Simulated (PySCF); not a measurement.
## Diatomic cations of O with the halogens

PBE with double-zeta basis sets in PySCF, for the lowest determinant that a PBE0 search found; no spin–orbit coupling. De refers to high-spin ground-configuration atoms (the charge goes to the atom of lower measured ionisation energy or higher electron affinity, which is not always the lowest computed limit). A positive dipole points towards O; it is taken about the centre of mass and depends on that origin.

```csv
M,basis,charged atom,state (unpaired electrons),Re (Å),ωe (cm⁻¹),De (eV),μ (D)
F,def2-SVP,O+,triplet (π ↑↑),1.238,1346,4.72,0.65
I,def2-SVP,I+,triplet (π ↑↑),1.865,753,3.99,-1.62
At,def2-SVP,At+,triplet (π ↑↑),1.974,694,n/a,-1.77
```

The shortest bond is that of OF⁺ (1.238 Å), the longest that of AtO⁺ (1.974 Å).

Relativity is treated differently too: F no relativity; I scalar-relativistic core potentials; At scalar-relativistic core potentials.

De is n/a where a free atom or ion gave no sound limit at this level.

Down a group bonds as a rule get longer and wavenumbers fall, partly through the reduced mass; this series shows no clear exception.

Spin–orbit coupling is left out, which matters for elements this heavy, above all for dissociation energies. For an ion De counts to the pair picked by the measured ionisation energies or electron affinities, which need not be the lowest pair at this level. States were picked by a PBE0 search and need not be the measured ground states.
